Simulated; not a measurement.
Np75+, configuration [Ar] (the NIST ground configuration). Calculated with a radial shooting solver on a logarithmic mesh with Libxc functionals: Dirac Kohn-Sham, LB94 model potential, spin-unpolarised, spherical densities, finite nucleus; Fermi nuclear charge, rms radius 5.7436 fm.

Spin-orbit splittings of the eigenvalues, e(l+1/2) - e(l-1/2), with zeta = 2 splitting/(2l+1) and mean radii in bohr:

shell,occ.,splitting (eV),zeta (eV),<r> j=l-1/2,<r> j=l+1/2
2p,6,4124,2750,0.04450,0.05461
3p,6,1094,729.4,0.1274,0.1431

Cost: the calculation behind this took 0.11 s on one thread (processor not recorded).
